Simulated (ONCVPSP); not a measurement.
PBE ONCV dataset for U (Z = 92), fully relativistic all-electron reference.

ONCVPSP 4.0.1 was run on this input:

```
# ATOM AND REFERENCE CONFIGURATION
# atsym  z   nc   nv     iexc    psfile
  U 92.00   12    6        4      upf
#
#   n    l    f
    1    0    2.00
    2    0    2.00
    2    1    6.00
    3    0    2.00
    3    1    6.00
    3    2   10.00
    4    0    2.00
    4    1    6.00
    4    2   10.00
    4    3   14.00
    5    0    2.00
    5    1    6.00
    5    2   10.00
    5    3    3.00
    6    0    2.00
    6    1    6.00
    6    2    1.00
    7    0    2.00
#
# PSEUDOPOTENTIAL AND OPTIMIZATION
# lmax
    3
#
#   l,   rc,      ep,       ncon, nbas, qcut
    0    1.85    0.00    4    7    8.60
    1    2.90    0.00    4    8    3.80
    2    1.70    0.00    4    9    7.30
    3    1.65    0.00    3    7    9.90
#
# LOCAL POTENTIAL
# lloc, lpopt,  rc(5),   dvloc0
    3    5    1.65    0.00
#
# VANDERBILT-KLEINMAN-BYLANDER PROJECTORs
# l, nproj, debl
    0    2    2.20
    1    2    3.40
    2    2    1.90
    3    0    1.90
#
# MODEL CORE CHARGE
# icmod, fcfact, rcfact
    1    0.35    0.00
#
# LOG DERIVATIVE ANALYSIS
# epsh1, epsh2, depsh
   -5.00    5.00    0.04
#
# OUTPUT GRID
# rlmax, drl
    6.00    0.01
#
# TEST CONFIGURATIONS
# ncnf
    4
# nvcnf
#   n    l    f
    6
    5    2   10.00
    5    3    3.00
    6    0    2.00
    6    1    6.00
    6    2    1.00
    7    0    1.00
#
    6
    5    2   10.00
    5    3    3.00
    6    0    2.00
    6    1    6.00
    6    2    1.00
    7    0    0.00
#
    6
    5    2   10.00
    5    3    3.00
    6    0    2.00
    6    1    6.00
    6    2    0.00
    7    0    0.00
#
    6
    5    2   10.00
    5    3    3.00
    6    0    2.00
    6    1    5.00
    6    2    1.00
    7    0    2.00
#
```

Command:

```bash
oncvpspr.x < U.dat > U.out
```

Output (shortened: citation, most of the input echo, consistency checks and plot data are left out):

```
ONCVPSP  (Optimized Norm-Conservinng Vanderbilt PSeudopotential)
relativistic version 4.0.1

#   n    l    f        energy (Ha)
    1    0    2.00    -4.2568676D+03
    2    0    2.00    -7.9496449D+02
    2    1    6.00    -6.2558664D+02    -7.6633089D+02
    3    0    2.00    -2.0065503D+02
    3    1    6.00    -1.5526010D+02    -1.8769083D+02
    3    2   10.00    -1.2825185D+02    -1.3482697D+02
    4    0    2.00    -5.1122435D+01
    4    1    6.00    -3.6836521D+01    -4.5290716D+01
    4    2   10.00    -2.6023646D+01    -2.7577379D+01
    4    3   14.00    -1.3454116D+01    -1.3858819D+01
    5    0    2.00    -1.1348507D+01
    5    1    6.00    -7.0922711D+00    -9.0897970D+00
    5    2   10.00    -3.4996189D+00    -3.7956496D+00
    5    3    3.00    -1.0541479D-01    -1.3588085D-01
    6    0    2.00    -1.7493660D+00
    6    1    6.00    -7.7308689D-01    -1.0987895D+00
    6    2    1.00    -7.8813831D-02    -9.6846373D-02
    7    0    2.00    -1.5590637D-01

Reference configufation results
  iterations    27
  all-electron total energy (Ha)   -2.80828722D+04

Begin loop to  construct optimized pseudo wave functions
and semi-local pseudopoentials for all angular momenta

Calculating optimized projector #   1

 for l=   0

    Fraction of norm inside rc  0.806551
    Optimizing pswf for qcut=   8.59 a_B^-1,  ecut=  36.92 Ha
    Residual kinetic energy error=  1.07D-07 Ha
 ERROR pspot:  first pseudo wave function has node,          program will stop
 ERROR pspot: try changing psp parameters for this l
```

The run stopped because the optimised pseudo-wave of the first projector has a node, so the radial equation cannot be inverted for a potential.

The run took about 0.24 s on one core of a shared server CPU.
